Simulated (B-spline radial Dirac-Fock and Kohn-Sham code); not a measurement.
**Ionisation of each subshell: Fm⁶⁷⁺**

System: Fm⁶⁷⁺, configuration [Ar] 3d10 4s2 4p3; nuclear rms radius 5.8852 fm (A = 257).

The computed values come from a radial B-spline solver: relaxed Dirac-Fock hole states (ΔSCF) with Breit and QED corrections and a finite nucleus. Correlation energy is missing from these numbers. Energies are counted from the vacuum level. Subshells whose hole state is unreliable or did not converge are left out.

All terms are in eV, carry their sign (relaxation lowers the binding energy) and add up to the binding energy; ⟨r⟩ is the mean radius of the orbital in the initial state.

| subshell | −ε (Koopmans) | relaxation | Breit | self-energy | vacuum polarisation | binding energy | ⟨r⟩ (bohr) |
| --- | --- | --- | --- | --- | --- | --- | --- |
| K | 147400.2 | -67.00 | -646.17 | -484.08 | 137.68 | 146340.6 | 0.012 |
| L1 | 32109.7 | -24.72 | -85.65 | -84.49 | 23.53 | 31938.3 | 0.049 |
| L3 | 25316.4 | -23.52 | -70.10 | -8.05 | -0.65 | 25214.0 | 0.051 |
| M1 | 11385.9 | -4.99 | -19.66 | -20.61 | 5.79 | 11346.5 | 0.127 |
| M3 | 9525.6 | -4.38 | -15.42 | -2.42 | -0.20 | 9503.2 | 0.138 |
| M4 | 8920.6 | -6.17 | -14.17 | 1.06 | -0.23 | 8901.1 | 0.118 |
| M5 | 8639.7 | -5.47 | -9.78 | 0.38 | -0.21 | 8624.7 | 0.123 |
| N1 | 5526.6 | -0.58 | -6.80 | -7.02 | 1.98 | 5514.1 | 0.254 |
| N2,3 | 5014.6 | -0.56 | -6.93 | -0.97 | 0.08 | 5006.2 | 0.275 |

For the deepest level, K (1s), the Breit terms make up -0.442 % of the binding energy, QED -0.237 % and orbital relaxation -0.046 %.

Spin-orbit splittings: 3d 276.4 eV.

Going to the tabulated ground configuration of the next ion removes an electron from N2,3 (4p), computed at 5006.2 eV. NIST lists 4840 ± 40 eV as the ionisation energy of this species (theoretical), -166.24 eV from the computed value. Where a p, d or f shell is open in either ion the computed value averages over both j values and all terms, while the table refers to the lowest levels; that difference holds spin-orbit splitting (largest in heavy or highly charged ions), term energies where several electrons share open shells, and correlation, and it can reach 10 % or more.
